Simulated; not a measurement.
Species: the nobelium ion No51+. Configuration: [Kr] 4d10 4f5.

Calculated with a radial shooting solver on a logarithmic mesh with Libxc functionals: scalar-relativistic Kohn-Sham, SCAN, spin-polarised, spherical densities, finite nucleus; open shells are filled with parallel spins first (spin-orbit coupling, left out, can overturn this in heavy ions); meta-GGA in the generalised Kohn-Sham scheme; Fermi nuclear charge, rms radius 5.9 fm (estimated from 0.836 A^(1/3) + 0.57 fm).

Energy parts (hartree):
part                       energy
total                 -34800.3570
kinetic                43392.7303
electron-nucleus      -85451.0165
Hartree                 7729.8540
exchange-correlation    -471.9247

Orbitals (lengths in bohr, moments of r in powers of bohr; r(max) is where P^2 peaks; r(90%) holds 90 % of the orbital's charge):
| orbital | occ. | eigenvalue (hartree) | <r^4> | r(90%) | r(max) |
|---|---|---|---|---|---|
| 1s up | 1 | -5604.645 | 1.106e-07 | 0.0218 | 0.006631 |
| 1s down | 1 | -5604.646 | 1.106e-07 | 0.0218 | 0.006631 |
| 2s up | 1 | -1164.733 | 0.00001429 | 0.0765 | 0.04081 |
| 2s down | 1 | -1164.707 | 0.00001429 | 0.0765 | 0.04081 |
| 2p up | 3 | -945.0464 | 0.00001471 | 0.0770 | 0.03611 |
| 2p down | 3 | -945.0212 | 0.00001471 | 0.0770 | 0.03611 |
| 3s up | 1 | -368.2527 | 0.0004920 | 0.185 | 0.1163 |
| 3s down | 1 | -367.8749 | 0.0004902 | 0.184 | 0.1162 |
| 3p up | 3 | -308.2236 | 0.0006368 | 0.197 | 0.1216 |
| 3p down | 3 | -307.7715 | 0.0006342 | 0.197 | 0.1215 |
| 3d up | 5 | -264.6479 | 0.0004956 | 0.186 | 0.1001 |
| 3d down | 5 | -264.2688 | 0.0004927 | 0.186 | 0.1000 |
| 4s up | 1 | -156.3709 | 0.008090 | 0.369 | 0.2527 |
| 4s down | 1 | -155.7415 | 0.008141 | 0.370 | 0.2528 |
| 4p up | 3 | -135.5365 | 0.01107 | 0.400 | 0.2722 |
| 4p down | 3 | -134.9720 | 0.01115 | 0.401 | 0.2724 |
| 4d up | 5 | -118.3590 | 0.01209 | 0.411 | 0.2706 |
| 4d down | 5 | -117.7724 | 0.01220 | 0.412 | 0.2709 |
| 4f up | 5 | -102.8934 | 0.009351 | 0.388 | 0.2236 |

The highest occupied level is 4f up at -2799.9 eV. For comparison, the ionisation energy in NIST's Atomic Spectra Database is 2760 eV (theoretical). In exact Kohn-Sham theory the highest level is minus the ionisation energy, but local and semilocal functionals leave it too shallow, through self-interaction and a potential that decays too fast; potentials with the right tail come closer. The spin density at the nucleus is -244.6 e/bohr^3 (1s -0.1, 2s -80.5, 3s -658.5, 4s 494.5). The density falls to 0.001 e/bohr^3 at r = 0.84 bohr.

Empty levels of this run are not shown, since the potential may be unsettled where no density lies.

The run behind this took 0.21 s on one thread (processor not recorded).
